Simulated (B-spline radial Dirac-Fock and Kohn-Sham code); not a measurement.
The computed values come from an atomic code on a B-spline grid: Dirac-Fock (average of configuration) total-energy differences with a finite nucleus, the Breit interaction including its frequency dependence, and self-energy and vacuum-polarisation corrections. Free atoms and ions in their tabulated ground configurations, energies from the vacuum level.

**Question.** Order these levels by binding energy, lowest first.
A. Po⁷⁺ 4f5/2
B. Pr⁺ 4d5/2
C. Nd⁶⁺ 4d5/2
D. Bh⁷⁺ 5d5/2
E. Au³⁺ 5s
F. Hg⁶⁺ 5s

**Answer.** B (124.5 eV), E (160.5 eV), C (212.3 eV), F (221.7 eV), A (285.8 eV), D (306.2 eV).
